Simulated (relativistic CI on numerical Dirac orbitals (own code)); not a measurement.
## Inner-shell lines of Nb XXVIII

Computed by Dirac-Coulomb-Breit CI, orbitals from a KLI potential per configuration, model QED, unscaled Slater integrals (own radial code, finite nucleus).

CI space (outside the closed core 1s2 2s2): 2p6 3s2 3p2, 2p5 3s2 3p2 3d, 2p5 3s2 3p2 4s, 2p5 3s2 3p2 4d, 2p5 3s 3p3 4s, 2p6 3s 3p3. Levels of other configurations are missing.

The table holds the strongest lines. The upper levels have an inner-shell vacancy. Auger decay, open to those above the ionisation limit, is not computed, and radiative decays to configurations outside the model are missing too. Absolute energies can be off by a few tenths of a per cent, so close lines can change order. LS names give the leading component, which can be well under half, for lower levels too. Brackets number the levels in order of energy.

```csv
λ (Å),Upper,Lower,A (s⁻¹),gA (s⁻¹)
5.24973,2p5 3s2 3p2 3d 3D°_3 [64],2p6 3s2 3p2 3P_2 [3],3.97e+13,2.78e+14
5.22981,2p5 3s2 3p2 3d 1F°_3 [104],2p6 3s2 3p2 1D_2 [4],5.21e+13,3.65e+14
5.2255,2p5 3s2 3p2 3d 3D°_3 [83],2p6 3s2 3p2 3P_2 [3],3.63e+13,2.54e+14
5.22258,2p5 3s2 3p2 3d 1P°_1 [115],2p6 3s2 3p2 1S_0 [5],1.13e+14,3.38e+14
5.21939,2p5 3s2 3p2 3d 3P°_1 [86],2p6 3s2 3p2 3P_2 [3],9.02e+13,2.71e+14
5.21381,2p5 3s2 3p2 3d 3F°_3 [88],2p6 3s2 3p2 3P_2 [3],3.71e+13,2.60e+14
5.21224,2p5 3s2 3p2 3d 3F°_3 [112],2p6 3s2 3p2 1D_2 [4],3.47e+13,2.43e+14
5.21053,2p5 3s2 3p2 3d 3D°_2 [85],2p6 3s2 3p2 3P_1 [2],4.43e+13,2.22e+14
5.20797,2p5 3s2 3p2 3d 3P°_1 [113],2p6 3s2 3p2 1D_2 [4],9.49e+13,2.85e+14
5.20499,2p5 3s2 3p2 3d 3P°_2 [114],2p6 3s2 3p2 1D_2 [4],6.61e+13,3.31e+14
5.06168,2p5 3s2 3p2 3d 3D°_3 [133],2p6 3s2 3p2 3P_2 [3],3.30e+13,2.31e+14
5.05109,2p5 3s2 3p2 3d 3P°_2 [137],2p6 3s2 3p2 3P_2 [3],6.55e+13,3.27e+14
5.05106,2p5 3s2 3p2 3d 5D°_1 [134],2p6 3s2 3p2 3P_1 [2],8.09e+13,2.43e+14
5.04474,2p5 3s2 3p2 3d 1F°_3 [160],2p6 3s2 3p2 1D_2 [4],4.32e+13,3.03e+14
5.03992,2p5 3s2 3p2 3d 3D°_1 [126],2p6 3s2 3p2 3P_0 [1],1.07e+14,3.22e+14
5.02231,2p5 3s2 3p2 3d 3D°_1 [173],2p6 3s2 3p2 1S_0 [5],8.23e+13,2.47e+14
4.17283,2p5 3s2 3p2 4d 3D°_3 [331],2p6 3s2 3p2 1D_2 [4],3.69e+13,2.58e+14
4.17087,2p5 3s2 3p2 4d 3P°_2 [333],2p6 3s2 3p2 1D_2 [4],4.59e+13,2.29e+14
4.1706,2p5 3s2 3p2 4d 1D°_2 [278],2p6 3s2 3p2 3P_2 [3],4.64e+13,2.32e+14
4.16986,2p5 3s2 3p2 4d 1F°_3 [280],2p6 3s2 3p2 3P_2 [3],3.69e+13,2.58e+14
```

Time and hardware: the calculation behind this took 0.82 s on one thread (processor not recorded).
